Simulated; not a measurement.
Results of a calculation; reference values are marked as such.
Orbital eigenvalues (eV) of the berkelium ion Bk+, [Rn] 5f9 7s1, at several levels of relativity; Dirac values are averaged over j with weights 2j + 1. Spin-unpolarised spherical Kohn-Sham, PBE, point nucleus unless stated (finite: rms radius 5.8153 fm), a radial shooting solver on a logarithmic mesh with Libxc functionals. A level marked "c x" has the speed of light scaled by that factor and shares open shells by 2j + 1; other Dirac levels either fill j = l - 1/2 first or share by 2j + 1.

| shell | non-rel. | Dirac, low j first | Dirac, c x 0.85 | Dirac, c x 1.25 | change of magnitude, last against first (%) |
|---|---|---|---|---|---|
| 4p | -1166.9 | -1311.9 | -1400.6 | -1250.7 | +7.18 |
| 4d | -903.98 | -893.55 | -885.63 | -899.01 | -0.55 |
| 4f | -537.53 | -493.15 | -473.63 | -510.50 | -5.03 |
| 5s | -287.39 | -389.68 | -461.77 | -344.05 | +19.71 |
| 5p | -231.09 | -264.96 | -287.16 | -250.56 | +8.43 |
| 5d | -131.70 | -126.86 | -124.99 | -129.02 | -2.04 |
| 6s | -43.004 | -60.522 | -75.283 | -52.232 | +21.46 |
| 6p | -27.838 | -31.423 | -35.056 | -29.654 | +6.53 |
| 5f | -16.998 | -9.7046 | -7.6398 | -12.369 | -27.23 |
| 6d (empty) | -7.7585 | -6.5483 | -6.3221 | -6.9464 | -10.47 |
| 7s | -7.7129 | -9.2405 | -10.741 | -8.4882 | +10.05 |
| 7p (empty) | -5.2094 | -5.2127 | -5.3788 | -5.1859 | -0.45 |

Cost: 4 timed runs behind this took 0.18 to 0.28 s of wall time each, on one thread (processor not recorded).
